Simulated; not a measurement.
The input (input.yaml):

```yaml
crystal:
  periodic: [false, false, false]
  atoms:
    - { symbol: Zr, position_ang: [0.0, 0.0, 0.0] }
    - { symbol: O, position_ang: [0.0, 0.0, 2.42] }
    - { symbol: H, position_ang: [-0.9095, -0.2814, 2.7571] }
    - { symbol: Cl, position_ang: [2.3764, 0.0, -0.8392] }
    - { symbol: F, position_ang: [-0.9326, 1.6157, -0.6593] }
    - { symbol: Cl, position_ang: [-1.1869, -2.0563, -0.8392] }
    - { symbol: F, position_ang: [1.19, -1.8071, 0.7189] }
    - { symbol: H, position_ang: [0.77, -1.1692, 1.8915] }
basis:
  gaussian: { orbitals: def2-SVP }
hamiltonian:
  xc: pbe0
  dispersion: d4
relax:
  f_tol: 0.15
  max_steps: 25
  restrain:
    - { distance: [0, 6], at: 3.18, k: 30.0 }
    - { distance: [7, 1], at: 2.21, k: 30.0 }
    - { distance: [0, 1], at: 2.07, k: 30.0 }
    - { distance: [7, 6], at: 0.92, k: 30.0 }
```

Run as:

```bash
$ dft run input.yaml --threads 4 --pin off --max-ram 5120MiB --backend cpu --events-out ev --progress --plain --runs-dir out
```

Hardware: 4 threads of AMD EPYC 9R45 96-Core Processor (Zen 5), with other jobs on the host.

**Question.** Roughly how long does this run take, and how much memory?

**Answer.** 14 s, with a peak of 0.33 GiB, for 13 ionic steps.
